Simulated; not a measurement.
Input:

Input:
```yaml
crystal:
  periodic: [false, false, false]
  atoms:
    - {symbol: Al, position_ang: [-0.15526539, -0.72569440, -0.28210757]}
    - {symbol: C, position_ang: [0.39017292, 1.03799155, 0.41475884]}
    - {symbol: H, position_ang: [-0.08535335, 1.20433579, 1.38767278]}
    - {symbol: H, position_ang: [0.02484031, 1.82089132, -0.25900463]}
    - {symbol: H, position_ang: [1.46645436, 1.16248934, 0.53339726]}
    - {symbol: H, position_ang: [-1.72852874, -0.98163855, -0.48322008]}
basis:
  gaussian:
    orbitals: def2-TZVP
magnetization: {spin_polarized: true, initial_magnetization: 1}
correlation: {method: mp2, electrons: outside_noble_gas}
relax: {f_tol: 0.003, max_steps: 100}
```

What final total energy does it print?

-282.32730 Eh (MP2/def2-TZVP). The basis has 92 functions.
